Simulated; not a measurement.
Problem. All-electron calculation, scalar-relativistic Kohn-Sham, LDA (Slater exchange, Perdew-Wang correlation), spin-unpolarised, spherical densities, finite nucleus; Fermi nuclear charge, rms radius of each element as measured or else 0.836 A^(1/3) + 0.57 fm. Program: a radial shooting solver on a logarithmic mesh with Libxc functionals. Response by self-consistent Sternheimer equations with the Hartree and adiabatic LDA kernel, the relativistic mass of each level held fixed and spin-orbit coupling left out. For heavy and open-shell atoms this level of theory can miss by tens of per cent. Rank Pa+, Pa, Pa6+, Pa4+, Pa3+, Pa2+, Pa5+ (NIST ground configurations) by static dipole polarisability, largest first.

Solution. Pa 156.9, Pa+ 82.58, Pa2+ 24.19, Pa3+ 12.63, Pa4+ 7.962, Pa5+ 6.100, Pa6+ 5.069 bohr^3.

Cost: 7 timed runs behind this took 0.98 to 1.6 s of wall time each (median 1.2 s), on one thread (processor not recorded).
